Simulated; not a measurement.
Reactions of CH6AlClSi, SMILES `[CH3][Al]([SiH3])[Cl]`.

Gas-phase electronic energies from the program, PBE0-D4/def2-TZVP geometries. CCSD(T)/CBS adds triple-zeta CCSD(T) − MP2 to the extrapolated MP2 energy (def2 sets, frozen cores). This one scheme is used for every species. Functionals use def2-TZVPP. B3LYP here is the variant with VWN-RPA as its local correlation; programs differ in this. For Br, Ge outer-core shells are correlated without core-valence functions, which leaves a few kJ/mol of doubt a bond. Scalar relativity is left out up to krypton. Each species was taken in one conformer, which may not be the lowest.

```json
{"reaction": "`[CH3][Al]([SiH3])[Cl]` → `[CH3][AlH][Cl]` + `[SiH2]`", "PBE0-D4 (kJ/mol)": "265", "B3LYP-D4 (kJ/mol)": "240", "ωB97M-V (kJ/mol)": "234", "PBE-D4 (kJ/mol)": "260"}
{"reaction": "`[CH3][Al]([SiH3])[Cl]` + `[NH2][GeH3]` → `[SiH3][NH][GeH3]` + `[CH3][AlH][Cl]`", "PBE0-D4 (kJ/mol)": "-32", "B3LYP-D4 (kJ/mol)": "-46", "ωB97M-V (kJ/mol)": "-52", "PBE-D4 (kJ/mol)": "-25"}
{"reaction": "`[CH3][Al]([SiH3])[Cl]` + H₂O → `[CH3][Al]([OH])[SiH3]` + HCl", "PBE0-D4 (kJ/mol)": "35", "B3LYP-D4 (kJ/mol)": "28", "ωB97M-V (kJ/mol)": "30", "PBE-D4 (kJ/mol)": "31"}
{"reaction": "`[CH3][Al]([SiH3])[Cl]` + H₂ → `[CH3][AlH][SiH3]` + HCl", "PBE0-D4 (kJ/mol)": "156", "B3LYP-D4 (kJ/mol)": "158", "ωB97M-V (kJ/mol)": "158", "PBE-D4 (kJ/mol)": "156"}
{"reaction": "`[CH3][Al]([SiH3])[Cl]` + HBr → `[CH3][Al]([Cl])[Br]` + SiH₄", "PBE0-D4 (kJ/mol)": "-150", "B3LYP-D4 (kJ/mol)": "-159", "ωB97M-V (kJ/mol)": "-166", "PBE-D4 (kJ/mol)": "-142"}
{"reaction": "`[CH3][Al]([SiH3])[Cl]` + H₂ → `[CH3][AlH][Cl]` + SiH₄", "PBE0-D4 (kJ/mol)": "-4", "B3LYP-D4 (kJ/mol)": "-14", "ωB97M-V (kJ/mol)": "-20", "PBE-D4 (kJ/mol)": "2"}
{"reaction": "`[CH3][Al]([SiH3])[Cl]` + `N=C(O)CO` → `OC/C(O)=N\\[SiH3]` + `[CH3][AlH][Cl]`", "PBE0-D4 (kJ/mol)": "-30", "B3LYP-D4 (kJ/mol)": "-44", "ωB97M-V (kJ/mol)": "-48", "PBE-D4 (kJ/mol)": "-26"}
{"reaction": "`[CH3][Al]([SiH3])[Cl]` + NH₃ → `[CH3][Al]([NH2])[Cl]` + SiH₄", "PBE0-D4 (kJ/mol)": "-78", "B3LYP-D4 (kJ/mol)": "-93", "ωB97M-V (kJ/mol)": "-98", "PBE-D4 (kJ/mol)": "-73"}
```

Problem. Give the CCSD(T)/CBS values in the same order. (Estimate.)

Solution. The program gave: 244, -47, 33, 159, -163, -12, -40, -92 kJ/mol.

Largest T1 diagnostic: 0.014, for `[SiH2]`.

Wall-clock times of runs on species here (2 to 13 atoms): PBE-D4/def2-TZVPP single point (17 runs), 0.1 to 7 s each on 2 to 4 threads, plus one NVIDIA H100 GPU for one of the runs; B3LYP-D4/def2-TZVPP single point (17 runs), 0.1 to 9.5 s each on 2 to 4 threads, plus one NVIDIA H100 GPU for one of the runs; PBE0-D4/def2-TZVP relaxation (17 runs), 0.15 to 85 s each on 2 to 4 threads, plus one NVIDIA H100 GPU for one of the runs; PBE0-D4/def2-TZVP vibrational analysis (15 runs), 0.15 s to 3.4 min each on 2 threads. They ran on various AMD EPYC, Arm Neoverse and Intel Xeon processors (where recorded). Some hosts and some GPUs were shared, so the times are rough. The program was a development build.
